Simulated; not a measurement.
All-electron atom: Cm V in [Rn] 5f6. Calculated with a radial shooting solver on a logarithmic mesh with Libxc functionals: scalar-relativistic Kohn-Sham, PBEsol, spin-polarised, spherical densities, point nucleus; open shells are filled with parallel spins first (spin-orbit coupling, left out, can overturn this in heavy ions).

Normalised radial functions P(r) = r R(r), r in bohr:

| r | 6p down |
|---|---|
| 0.002241 | 0.0096 |
| 0.003014 | 0.0152 |
| 0.004019 | 0.0235 |
| 0.005404 | 0.0363 |
| 0.007208 | 0.0544 |
| 0.009613 | 0.0791 |
| 0.01292 | 0.1114 |
| 0.01724 | 0.1457 |
| 0.02318 | 0.1736 |
| 0.03091 | 0.1744 |
| 0.04156 | 0.1226 |
| 0.05543 | 0.0069 |
| 0.07452 | -0.1500 |
| 0.0994 | -0.2439 |
| 0.1326 | -0.1597 |
| 0.1782 | 0.1166 |
| 0.2377 | 0.3350 |
| 0.3196 | 0.1900 |
| 0.4263 | -0.2577 |
| 0.5731 | -0.5011 |
| 0.7644 | -0.1403 |
| 1.028 | 0.5475 |
| 1.371 | 0.9296 |
| 1.828 | 0.8110 |
| 2.458 | 0.4256 |
| 3.278 | 0.1365 |
| 4.408 | 0.0222 |

6p down: eigenvalue -61.829 eV, 4 radial nodes at r = 0.0562, 0.159, 0.364, 0.814 bohr, <r> = 1.62 bohr, 90 % of the charge inside 2.31 bohr.

Timing: the run behind this took 0.36 s on one thread (processor not recorded).
